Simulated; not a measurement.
Reactions of CH7Al2N (`C[N]([AlH2])[AlH2]`).

Isolated molecules relaxed with PBE0-D4/def2-TZVP; ΔE leaves out vibrations. CCSD(T)/CBS is the MP2 limit (def2-TZVPP, def2-QZVPP) plus CCSD(T) − MP2 in def2-TZVPP, frozen cores. This one scheme is used for every species, atoms too. DFT in def2-TZVPP. B3LYP here is the variant with VWN-RPA as its local correlation; programs differ in this. No spin–orbit coupling; open shells (•) take unrestricted orbitals. Spin–orbit coupling would lower the free atoms: a little for Al, C. For Se outer-core shells are correlated without core-valence functions, so the limit isn't a true one: a few kJ/mol of doubt a bond, and 10 to 20 or more in all where bonds break to atoms. Scalar relativity is left out up to krypton. One conformer a species, not always the lowest.

```
                                                                                reaction  CCSD(T)/CBS(def2) (kcal/mol)
            `C[N]([AlH2])[AlH2]` + `B[Si](O)(O)F` → `B[Si](O)(F)OC` + `[AlH2][NH][AlH2]`                          -0.2
                  `C[N]([AlH2])[AlH2]` + `O[SiH2]O` → `O[SiH2][O][AlH2]` + `C[NH][AlH2]`                         -18.5
                                           `C[N]([AlH2])[AlH2]` → 2 Al• + C• + 7 H• + N•                             ?
                        `C[N]([AlH2])[AlH2]` + silanol → `O[SiH2][AlH2]` + `C[NH][AlH2]`                          22.8
                             `C[N]([AlH2])[AlH2]` + H₂Se → `[AlH2][SeH]` + `C[NH][AlH2]`                         -10.7
              `C[N]([AlH2])[AlH2]` + `O[SiH](O)O` → `O[SiH](O)[O][AlH2]` + `C[NH][AlH2]`                         -18.6
                           `C[N]([AlH2])[AlH2]` → `[CH2]` (triplet) + `[AlH2][NH][AlH2]`                             ?
                `C[N]([AlH2])[AlH2]` + `N=C[SeH]` → `[AlH2]/[N]=C\[SeH]` + `C[NH][AlH2]`                          -3.0
              `C[N]([AlH2])[AlH2]` + ethylmethylamine → `CC[N](C)[AlH2]` + `C[NH][AlH2]`                          -1.8
`C[N]([AlH2])[AlH2]` + `CN[SiH]([SiH3])Cl` → `CN(C)[SiH]([SiH3])Cl` + `[AlH2][NH][AlH2]`                             ?
```

(1) Fill in the missing values. (Estimate.)

Largest T1 diagnostic: 0.018, for Al•.

Results:

(1) Computed: `C[N]([AlH2])[AlH2]` → 2 Al• + C• + 7 H• + N•: +828.8 kcal/mol; `C[N]([AlH2])[AlH2]` → `[CH2]` (triplet) + `[AlH2][NH][AlH2]`: +90.3 kcal/mol; `C[N]([AlH2])[AlH2]` + `CN[SiH]([SiH3])Cl` → `CN(C)[SiH]([SiH3])Cl` + `[AlH2][NH][AlH2]`: -7.6 kcal/mol.

Wall times of runs on species here (3 to 16 atoms): PBE0-D4/def2-TZVPP single point (20 runs), 0.5 to 10 s each on 2 to 8 threads; CCSD(T)/def2-QZVPP single point (2 runs), 5.5 to 7.5 s each on 2 threads; MP2/def2-QZVPP single point (18 runs), 4.3 to 73 s each on 2 to 8 threads; PBE0-D4/def2-TZVP relaxation (20 runs), 2.4 s to 2.7 min each on 2 to 8 threads; CCSD(T)/def2-TZVPP single point (20 runs), 1 s to 15 min each on 2 to 8 threads; PBE0-D4/def2-TZVP vibrational analysis (18 runs), 1.9 s to 9.1 min each on 2 to 8 threads. They ran on various AMD EPYC, Arm Neoverse and Intel Xeon processors (where recorded). Some hosts were shared with other jobs. The program was a development build.
